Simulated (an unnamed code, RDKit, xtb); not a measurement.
Molecule: (1-chloro-2-methylprop-1-enyl)silane, C4H9ClSi, net charge 0, singlet state. SMILES: CC(C)=C([SiH3])Cl

Atoms: C1, C2, C3, C4, Si5, Cl6, H7, H8, H9, H10, H11, H12, H13, H14, H15. Bonds: C1-C2, C1-H7, C1-H8, C1-H9, C2-C3, C2-C4, C3-H10, C3-H11, C3-H12, C4-Si5, C4-Cl6, Si5-H13, Si5-H14, Si5-H15.

Optimised bond lengths (Å) and angles (degrees) at several levels: GFN-FF with xtb; MMFF94 with RDKit; UFF with RDKit; HF/def2-TZVP with the unnamed code; PBE/def2-TZVP with the unnamed code; r2SCAN/def2-TZVP with the unnamed code; B3LYP-D3(BJ)/def2-TZVP with the unnamed code.

```
coordinate  GFN-FF  MMFF94    UFF  HF/def2-TZVP  PBE/def2-TZVP  r2SCAN/def2-TZVP  B3LYP-D3(BJ)/def2-TZVP
----------  ------  ------  -----  ------------  -------------  ----------------  ----------------------
C1-C2        1.488   1.515  1.511         1.504          1.500             1.494                   1.498
C1-H7        1.091   1.096  1.110         1.086          1.103             1.095                   1.094
C1-H8        1.090   1.091  1.111         1.077          1.095             1.087                   1.086
C2-C3        1.491   1.515  1.512         1.508          1.506             1.501                   1.504
C2-C4        1.337   1.358  1.357         1.324          1.350             1.342                   1.338
C3-H10       1.090   1.091  1.110         1.080          1.098             1.091                   1.089
C4-Si5       1.857   1.891  1.860         1.886          1.886             1.875                   1.878
C4-Cl6       1.726   1.773  1.765         1.767          1.767             1.764                   1.772
C2-C1-H7     110.9   109.8  111.9         109.6          110.2             110.0                   110.0
C2-C1-H8     111.4   114.7  109.9         113.1          112.5             112.6                   112.6
```
